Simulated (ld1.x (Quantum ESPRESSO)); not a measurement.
Before and after: TM potential for astatine

```json
{
 "Element": "At",
 "Generator": "ld1.x (Quantum ESPRESSO) 7.5",
 "Type": "norm-conserving Troullier–Martins (Kleinman–Bylander form)",
 "Functional": "LDA (PZ)",
 "Relativity": "scalar-relativistic",
 "Frozen core": "[Xe] 4f14",
 "Valence charge": "17",
 "Reference configuration": "5d10 6s2 6p3 (charge +2)",
 "Partial waves": "6s (bound): rc 1.40 bohr; 5d (bound): rc 1.35 bohr; 6p (bound): rc 2.10 bohr",
 "Local potential": "the p channel",
 "Core correction": "a·sin(br)/r model core inside 0.75 bohr"
}
```

Change: wave 5d (bound): rc 1.35 bohr becomes 5d (bound): rc 0.98 bohr.

Cutoffs: the cutoffs (Ry, on a coarse ladder) from which the occupation-weighted sum of valence levels, in a spherical-Bessel basis at the reference potential, stays within 10 and 1 mRy of its value at 400 Ry; they do not see the model core or the augmentation charge, which bear on the density cutoff. Errors are all-electron minus pseudo energies relative to the spin-unpolarised reference configuration.

Task: Predict the effect on cutoff, ghosts and configuration errors.

Result: The potential gets harder (100 Ry and 180 Ry → 160 Ry and 260 Ry); the errors of the 9 common tests hardly move; neither file shows a bound ghost. A smaller radius makes the pseudo-wave follow the all-electron one further in, where it bends more sharply, so more plane waves are needed.

```tsv
quantity	base	changed
cutoff, loose	100 Ry	160 Ry
cutoff, tight	180 Ry	260 Ry
loose cutoff by channel (10 mRy a level)	s 50 Ry, d 55 Ry, p 15 Ry	s 50 Ry, d 50 Ry, p 15 Ry
bound ghosts	none	none
error for 5d10 6s2 6p5, meV [ΔE -29.65 eV]	+26	+26
error for 5d10 6s2 6p4, meV [ΔE -18.96 eV]	+13	+13
error for 5d10 6s2 6p2, meV [ΔE 27.95 eV]	-11	-11
error for 5d9 6s2 6p5, meV [ΔE 16.85 eV]	-378	-373
error for 5d10 6s1 6p6, meV [ΔE -16.67 eV]	-10	-10
error for 5d10 6s2 6p5.3, meV [ΔE -31.38 eV]	+29	+29
error for 5d9 6s2 6p6, meV [ΔE 5.05 eV]	-425	-420
error for 5d10 6s2 6p3 (spin-polarised), meV [ΔE -1.36 eV]	+19	+19
error for 5d10 6s2 6p5 (spin-polarised), meV [ΔE -29.76 eV]	+27	+27
s: phases at 2.31 bohr within 0.05 rad from the reference energy up to (Ry; the scan ends near 5)	0.9	0.9
p: phases at 2.31 bohr within 0.05 rad from the reference energy up to (Ry; the scan ends near 5)	2.8	2.8
d: phases at 2.31 bohr within 0.05 rad from the reference energy up to (Ry; the scan ends near 5)	-1.6	-1.6
```

Time and hardware: two timed runs behind this needed 2.1 s of wall time each, on one thread (processor not recorded).
